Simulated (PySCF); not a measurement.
Species: C5H6NSi (doublet state).
Geometry (GFN2-xTB, Å), atoms numbered from 1 in this order:
```
atom  x, y, z in Å
N1     3.7694    0.6935    0.3499
C2     2.6376    0.4958    0.4443
Si3    0.8774    0.2031    0.9088
C4    -0.4189    1.3650    0.1227
C5    -1.3717    0.4010   -0.5195
C6    -1.1373   -0.8996   -0.4566
C7     0.0803   -1.4063    0.2579
H8    -0.9483    2.0065    0.8289
H9     0.0189    2.0265   -0.6280
H10   -2.2396    0.8052   -1.0200
H11   -1.8009   -1.6260   -0.9032
H12    0.7344   -1.9422   -0.4335
H13   -0.2057   -2.1219    1.0305
```

The species is `N#C[Si]1CC=CC1` [radical].

Computed with PySCF 2.14.0, UKS B3LYP, pcH-1 on C H N Si, non-relativistic, mean-field spin-orbit, GIAO. Geometry: GFN2-xTB; no solvent, vibrations or thermal averaging. A GFN2-xTB geometry isn't a minimum of the functional, and hyperfine couplings can be far from their values at a DFT geometry, by a factor of two or more for some ions and for spin on atoms past the first row. Stability of the SCF solution: not tested.

Q: What is the g tensor, term by term?

A: 
```csv
Δg (ppm),1,2,3
relativistic mass correction,-157,-157,-157
gauge correction,20,75,66
orbital Zeeman/spin–orbit,-128,822,1905
total,-264,740,1814
```

So g = 2.00205, 2.00306, 2.00413 and g_iso = 2.00308; the tensor is rhombic: the two nearest values differ by 48 % of g3 − g1. Axes: g3 points within 9° of the N1–C2 bond.

Q: Average each term over the three axes. Which is largest in size?

A: The orbital-Zeeman/spin–orbit term 866, the mass correction -157 and the gauge correction 54 ppm, for a total of 763 ppm. The orbital-Zeeman/spin–orbit term is the largest in size. The mass correction is the same along every axis, so the anisotropy comes from the other two: their spans along these axes are 54 (gauge) and 2033 ppm (orbital Zeeman/spin–orbit).

Q: What effective moment and Curie constant follow for a powder?

A: With the mean of g² = 4.0123 and S(S+1) = 0.75: μ_eff = √(⟨g²⟩S(S+1)) = 1.735 μB and χT = 0.12505·⟨g²⟩·S(S+1) = 0.376 cm³ K/mol (cgs; spin-Hamiltonian part alone).

Q: What are the electron Larmor frequencies g μB B/h along the three axes at 350 mT?

A: 9.8074, 9.8124, 9.8176 GHz for g1, g2 and g3, a range of 10.2 MHz.

Q: In a frozen sample, at which fields do the three g values resonate at 9.5, 34, 94 and 263 GHz (hyperfine left aside), and which band first spreads them over more than twice a line width of 0.5 mT?

A: 
```json
{"band": "X", "GHz": "9.5", "B(g3) mT": "338.68", "B(g2) mT": "338.86", "B(g1) mT": "339.03", "spread mT": "0.35"}
{"band": "Q", "GHz": "34.0", "B(g3) mT": "1212.11", "B(g2) mT": "1212.76", "B(g1) mT": "1213.36", "spread mT": "1.26"}
{"band": "W", "GHz": "94.0", "B(g3) mT": "3351.12", "B(g2) mT": "3352.91", "B(g1) mT": "3354.60", "spread mT": "3.48"}
{"band": "J", "GHz": "263.0", "B(g3) mT": "9376.00", "B(g2) mT": "9381.03", "B(g1) mT": "9385.73", "spread mT": "9.74"}
```

The spread grows in proportion to the frequency. Q band is the first where it exceeds 1.0 mT.

The largest Mulliken spin populations are on Si3 (+0.89) and N1 (+0.12). Si3 is the only atom above +0.15. The angles at Si3 add up to 328.2°, so it is pyramidal.

The HOMO–LUMO gaps are 5.37 eV among the α and 4.14 eV among the β orbitals.

Cost: the PySCF run behind this (13 atoms in its input) took 58 s of wall time on one thread of Arm Neoverse V1, with a peak memory of 0.88 GiB. The host was shared, so the time is rough.
